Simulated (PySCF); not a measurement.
Compound: C₂H₁₁N₂Si₃ (doublet state).
Geometry (GFN2-xTB, Å), atoms numbered from 1 in this order:
```xyz
18
C2H11N2Si3 angstrom
C     -1.5521    1.0740    1.4023
Si    -0.7719    0.0633    0.0568
C     -2.0876   -0.7223   -1.0589
N      0.3665    1.0072   -0.8686
Si     2.0848    0.8788   -0.6649
Si     2.0350   -0.9747    0.6847
N      0.3083   -1.1375    0.7144
H     -2.6151    1.2121    1.4939
H     -0.9664    1.5721    2.1551
H     -2.7234   -1.3926   -0.4905
H     -2.7245    0.0396   -1.4955
H     -1.6444   -1.2912   -1.8691
H     -0.0074    1.7354   -1.4532
H      2.6726    0.7717   -2.0107
H      2.6026    2.1329   -0.0850
H      2.5312   -0.8270    2.0663
H      2.5901   -2.2420    0.1794
H     -0.1074   -1.8935    1.2318
```

The hyperfine couplings belong to this conformer and change with its torsions.

Identity: `[CH2][Si]1(C)N[SiH2][SiH2]N1` [radical].

Method used: UKS B3LYP, pcH-1 on C H N Si, non-relativistic, mean-field spin-orbit, GIAO in PySCF. Geometry: GFN2-xTB, one conformer, isolated molecule. The geometry wasn't refined by DFT: couplings that depend on bond lengths, twists or pyramidal angles can differ widely from those at the functional's own minimum. No stability test was run, so a lower SCF solution isn't excluded.

Question: Match the computed a_iso(13C) values +76.7, -3.3 MHz with the sites C1; C3.

Answer: 
```csv
site,a_iso (MHz),ρ(0) (bohr⁻³),position,distance from C1 (Å),spin population,largest |T| (MHz)
C1,+76.7,+0.0684,largest spin population,0.00,+1.03,149.7
C3,-3.3,-0.0030,2 bonds from C1,3.09,0.00,0.8
```

ρ(0) is the spin density at the nucleus and T the dipolar tensor; a_iso includes a spin–orbit part; entries for several nuclei are means. The largest Mulliken spin population is on C1 (+1.03). The angles at C1 add up to 360.0°, so it is planar; its axial dipolar tensor and the negative couplings of its protons fit spin in a p orbital normal to that plane.

Means are taken over nuclei equivalent by connectivity, which assumes that they swap fast.

Run time: the PySCF run behind this (18 atoms in its input) took 2.4 min (wall time) on one thread of Arm Neoverse V2, with a peak memory of 1.1 GiB. The host was shared with other jobs, which can slow a run.
